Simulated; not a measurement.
The numbers below are computed, except where a source is named.
Cm III, 94 electrons, occupied as [Rn] 5f8.

Code: a radial shooting solver on a logarithmic mesh with Libxc functionals. Model: non-relativistic Kohn-Sham, PBEsol, spin-unpolarised, spherical densities, point nucleus; relativity is left out, which matters for an element this heavy.

Energy parts (eV):
| part | energy |
|---|---|
| total | -772564.52 |
| kinetic | 772401.99 |
| electron-nucleus | -1832107.36 |
| Hartree | 299690.37 |
| exchange-correlation | -12549.53 |

Orbitals (lengths in bohr, moments of r in powers of bohr; <r^-3> diverges for s and p1/2; r(max) is where P^2 peaks):
| orbital | occ. | eigenvalue (eV) | <r^2> | <r^4> | <r^-3> | r(max) |
|---|---|---|---|---|---|---|
| 1s | 2 | -109727.9 | 0.0003313 | 2.762e-07 | - | 0.01046 |
| 2s | 2 | -19204.47 | 0.005071 | 0.00004291 | - | 0.05652 |
| 2p | 6 | -18609.55 | 0.003718 | 0.00002652 | 32130 | 0.04371 |
| 3s | 2 | -4913.050 | 0.03036 | 0.001362 | - | 0.1524 |
| 3p | 6 | -4618.992 | 0.02763 | 0.001176 | 7341 | 0.1426 |
| 3d | 10 | -4069.074 | 0.02081 | 0.0007434 | 1343 | 0.1109 |
| 4s | 2 | -1272.233 | 0.1345 | 0.02554 | - | 0.3305 |
| 4p | 6 | -1134.409 | 0.1343 | 0.02602 | 1935 | 0.3267 |
| 4d | 10 | -876.7201 | 0.1318 | 0.02641 | 326.9 | 0.3135 |
| 4f | 14 | -517.8753 | 0.1208 | 0.02532 | 86.21 | 0.2636 |
| 5s | 2 | -284.7345 | 0.5559 | 0.4316 | - | 0.6717 |
| 5p | 6 | -229.9094 | 0.6025 | 0.5165 | 479.0 | 0.6899 |
| 5d | 10 | -133.3209 | 0.7400 | 0.8228 | 68.03 | 0.7348 |
| 5f | 8 | -22.7085 | 1.619 | 5.422 | 9.380 | 0.8831 |
| 6s | 2 | -49.0043 | 2.866 | 11.87 | - | 1.450 |
| 6p | 6 | -34.1270 | 3.661 | 20.03 | 70.26 | 1.593 |

The highest occupied level is 5f at -22.709 eV. Summed over all electrons, <r^2> = 57.33 bohr^2, which gives a Langevin (diamagnetic) susceptibility term of -45.4 x 10^-6 cm^3/mol. Virial ratio -V/T = 2.00021. For comparison, the ionisation energy in NIST's Atomic Spectra Database is 20.1 eV (semi-empirical). In exact Kohn-Sham theory the highest level is minus the ionisation energy, but local and semilocal functionals leave it too shallow, through self-interaction and a potential that decays too fast; potentials with the right tail come closer. The electron density at the nucleus is 6.392e+05 e/bohr^3. The density falls to 0.001 e/bohr^3 at r = 3.66 bohr.

Beside tabulated values, note that spin-unpolarised runs miss the spin-polarisation part of the exchange energy of open shells.

The run behind this took 0.15 s on one thread (processor not recorded).
